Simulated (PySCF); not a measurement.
Two species compared at the same levels of theory.

First species: C₅H₁₁NSi.
SMILES with atom numbers: `[CH2:1]=[C:2]=[CH:3][CH2:4][SiH2:5][NH:6][CH3:7]` (hydrogens: H8, H9 on C1; H10 on C3; H11, H12 on C4; H13, H14 on Si5; H15 on N6; H16, H17, H18 on C7)

Second species: C5H11NSi.
SMILES: `C#C[Si@@](C)(N)CC`

Levels: wB97X-D/def2-SVPD for dipole moment, HOMO energy, LUMO energy, HOMO–LUMO gap, static isotropic polarisability and electronic spatial extent ⟨r²⟩ about the centre of nuclear charge; TDDFT wB97X-D/def2-SVPD for lowest singlet excitation; TDA wB97X-D/def2-SVPD for lowest triplet excitation (Tamm–Dancoff); GFN2-xTB for rotational constant A and rotational constant C. Geometries: GFN2-xTB. Each species is one conformer at its optimised geometry, gas phase, non-relativistic unless stated. Electronic properties by PySCF.

The conformers computed, where there is a choice (atom-mapped SMILES and torsion angles):
- `[CH2:1]=[C:2]=[CH:3][CH2:4][SiH2:5][NH:6][CH3:7]`: C2–C3–C4–Si5 107°, C3–C4–Si5–N6 -49°, C4–Si5–N6–C7 -176°
- `[CH:1]#[C:2][Si@@:3]([CH3:4])([NH2:5])[CH2:6][CH3:7]`: C2–Si3–C6–C7 61°, H–N5–Si3–C2 -69°, H–N5–Si3–C2 69°

Task: Which of the two has the higher rotational constant C, and by how much?

Result: The second: 1.369 GHz against 0.927 GHz, a difference of 0.442 GHz.

Task: Which of the two has the higher T1 energy, and by how much?

Result: The second: 5.22 eV against 4.62 eV, a difference of 0.60 eV.

Task: Which of the two has the higher S1 energy, and by how much?

Result: The second: 6.23 eV against 5.62 eV, a difference of 0.61 eV.

Task: Which of the two has the higher HOMO–LUMO gap, and by how much?

Result: The second: 11.27 eV against 10.41 eV, a difference of 0.86 eV.

Task: Which of the two has the higher static isotropic polarisability, and by how much?

Result: The first: 97.8 au against 90.8 au, a difference of 7.0 au.

Task: Which has the higher ⟨r²⟩?

Result: The first: 1293 bohr² against 1074 bohr², a difference of 219 bohr².

Task: Which has the higher HOMO energy?

Result: The first: -8.45 eV against -9.34 eV, a difference of 0.89 eV.

Task: Which has the higher rotational constant A?

Result: The first: 3.171 GHz against 2.001 GHz, a difference of 1.170 GHz.

On the first: The principal polarisabilities are 76.1, 91.4 and 125.8 au; their mean is the isotropic value.

On the second: No computed singlet falls in the visible range (750 to 380 nm, 1.65 to 3.26 eV); S1 lies 2.97 eV above its blue end. In wavenumbers S1 is 50200 cm⁻¹ (1 eV = 8065.54 cm⁻¹).

Cost: of two timed runs behind this (TDDFT wB97X-D/def2-SVPD; inputs of 18 atoms), the shorter took 72 s of wall time and the longer 1.8 min, on one thread of Arm Neoverse N1 or Arm Neoverse V1. The hosts were shared with other jobs, which can slow a run.
